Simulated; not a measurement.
The gradient vanishes at this geometry of SeCl2.

```xyz
3

Se    -0.0043    -0.0036     0.3720
Cl     1.4088     1.6888    -0.1536
Cl    -1.4045    -1.6852    -0.2184
```
Charge 0, spin multiplicity 3.

Question: A frequency calculation with r2SCAN/def2-TZVP, unrestricted as run follows. What does it show?

Answer: Minimum. Modes (cm⁻¹): 105, 308, 328. At this level the state lies 17.9 kcal/mol above the end found at multiplicity 1. At this point <S²> = 2.01.
